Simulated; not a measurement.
`S[CH2][GeH3]` + `OC(F)(F)F` → `FC(F)(F)[O][GeH3]` + CH₃SH at 700 K and 1 bar (ligand exchange at a Ge–C bond).

Calculated with an electronic-structure code (gas phase, PBE0-D4/def2-TZVP geometries, no zero-point term in ΔE). CCSD(T)/CBS is the MP2 limit (def2-TZVPP, def2-QZVPP) plus CCSD(T) − MP2 in def2-TZVPP, frozen cores. This one scheme is used for every species. For Ge outer-core shells are correlated without core-valence functions, which leaves a few kJ/mol of doubt a bond. Scalar relativity is left out up to krypton. Each species was taken in one conformer, which may not be the lowest.

```
            species  CCSD(T)/CBS energy (Eh)  H − E (kJ/mol)  S (J/(mol·K))
     `S[CH2][GeH3]`              -2515.53503           222.7          419.1
        `OC(F)(F)F`               -413.21409           127.1          364.8
`FC(F)(F)[O][GeH3]`              -2490.53861           188.8          476.9
              CH₃SH               -438.22835           160.2          309.0
```

H − E and S are ideal-gas, rigid-rotor, harmonic terms from PBE0-D4/def2-TZVP, for one conformer and one mirror image of each species. 1 Eh = 2625.50 kJ/mol, R = 8.31446 J/(mol·K).

Q: By hand: ΔE, ΔH, ΔS and ΔG.

A: ΔE = (-2490.53861) + (-438.22835) − (-2515.53503) − (-413.21409) = -0.01784 Eh = -46.8 kJ/mol. Δ(H − E) = 188.8 + 160.2 − 222.7 − 127.1 = -0.8, so ΔH = -47.6 kJ/mol. ΔS = 476.9 + 309.0 − 419.1 − 364.8 = 2.0 J/(mol·K). ΔG = -47.6 − 700 × (2.0)/1000 = -49.0 kJ/mol.

Q: By hand: the equilibrium constant, and the temperature at which ΔG would vanish if ΔH and ΔS stayed fixed.

A: log₁₀ K = −ΔG/(RT ln 10) = 3.7. ΔH and −TΔS have one sign here, so there is no such temperature. One of them is within its doubt of zero, so this could turn.

The number of gas molecules stays the same, so ΔS is small and ΔH decides. A doubt of 5 kJ/mol in ΔE shifts log₁₀ K by 0.4 here. Other conformers and mirror images would add mixing entropy, several J/(mol·K) or more a flexible species. Modes under 60 cm⁻¹, often nearly free rotors, make the harmonic entropy too high. These are equilibria of isolated gas molecules and say nothing of rates. Largest T1 diagnostic: 0.012 (customary marks: 0.02 for closed shells, 0.045 for open ones).

Wall-clock times of runs on species here (6 to 9 atoms): PBE0-D4/def2-TZVPP single point (4 runs), 0.35 to 4.4 s each on 2 to 4 threads; CCSD(T)/def2-QZVPP single point, 14 s on 4 threads; PBE0-D4/def2-TZVP relaxation (4 runs), 2.7 to 54 s each on 2 to 4 threads; MP2/def2-QZVPP single point (3 runs), 11 to 37 s each on 2 to 4 threads; CCSD(T)/def2-TZVPP single point (4 runs), 1.4 s to 6.7 min each on 2 to 4 threads; PBE0-D4/def2-TZVP vibrational analysis (4 runs), 7.5 s to 3.1 min each on 2 to 4 threads. They ran on Arm Neoverse V1 or Intel Xeon 6975P-C (where recorded). Some hosts were shared, so the times are rough. The program was a development build.
